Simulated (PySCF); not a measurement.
## Electric field gradients and quadrupole coupling constants

Species: C4H6FN2O2 (charge +1).
Numbering: `[CH3:1][O:2][CH2:3][n+:4]1[cH:5][n:6][o:7][c:8]1[F:9]` (hydrogens: H10, H11, H12 on C1; H13, H14 on C3; H15 on C5)

Cartesian coordinates in Å at the GFN2-xTB level; atoms count from 1:
```
atom  x, y, z in Å
C1    -2.441    0.406   -0.588
O2    -1.019    0.492   -0.537
C3    -0.440   -0.399    0.341
N4     0.999   -0.167    0.257
C5     1.638    0.763   -0.543
N6     2.907    0.702   -0.373
O7     3.142   -0.267    0.541
C8     1.998   -0.764    0.895
F9     1.884   -1.706    1.752
H10   -2.882    0.630    0.386
H11   -2.749    1.156   -1.311
H12   -2.762   -0.583   -0.923
H13   -0.642   -1.453    0.073
H14   -0.760   -0.235    1.386
H15    1.121    1.433   -1.206
```

Field gradients from the PBE0/pcSseg-1 density (PySCF, non-relativistic), principal values in atomic units, ordered |Vxx| ≤ |Vyy| ≤ |Vzz|:

| atom | Vxx | Vyy | Vzz |
| --- | --- | --- | --- |
| O2 | 0.0637 | 2.0886 | -2.1523 |
| N4 | 0.1414 | 0.3364 | -0.4778 |
| N6 | 0.0013 | 1.3041 | -1.3055 |
| O7 | -0.7732 | -0.9346 | 1.7077 |

Question: Find the asymmetry η = (Vxx − Vyy)/Vzz and the couplings χ = eQV/h (234.96 MHz × Q in barn × V in au), with Q(17O) = −0.0256 b, Q(14N) = 0.02044 b.

Answer: 
| atom | environment | nucleus | η | χzz (MHz) | χxx (MHz) | χyy (MHz) |
| --- | --- | --- | --- | --- | --- | --- |
| O2 | ether oxygen | 17O | 0.94 | 12.95 | -0.38 | -12.56 |
| N4 | three-coordinate ring nitrogen | 14N | 0.41 | -2.295 | 0.679 | 1.616 |
| N6 | ring nitrogen | 14N | 1.00 | -6.27 | 0.01 | 6.26 |
| O7 | ring oxygen | 17O | 0.09 | -10.27 | 4.65 | 5.62 |

At O2 and N6 η is above 0.9: Vyy and Vzz are nearly equal in size and opposite in sign, so a small change could swap them and flip the sign of χzz. The tensor is traceless: Vxx + Vyy + Vzz = 0.

Question: What is Vzz at N6 in SI units (1 au = 9.71736 × 10²¹ V/m²)?

Answer: -1.3055 au = -12.686 × 10²¹ V/m².

Question: What couplings would deuterons (Q(2H) = 0.00286 b) have in place of the hydrogens, at this geometry?

Answer: 
```csv
atom,bonded to,bond length (Å),Vzz (au),η,χzz (kHz)
H10,C1,1.092,0.2910,0.11,196
H11,C1,1.086,0.3016,0.09,203
H12,C1,1.092,0.2910,0.11,196
H13,C3,1.106,0.2553,0.11,172
H14,C3,1.106,0.2553,0.11,172
H15,C5,1.076,0.3142,0.06,211
```

One conformer (not necessarily the lowest) at the GFN2-xTB geometry, without solvent, vibrations or thermal averaging. GFN2-xTB bond lengths can be off by several hundredths of an ångström, more for odd bonds, and the gradients follow them. The small basis limits the accuracy of the gradients.

The run behind these numbers computed NMR shieldings as well. On Intel Xeon Platinum 8259CL at 2.50 GHz, one thread, no GPU, shared host with 32 logical CPUs at a one-minute load of 19, this took 38 s and 0.88 GiB of memory at its peak.
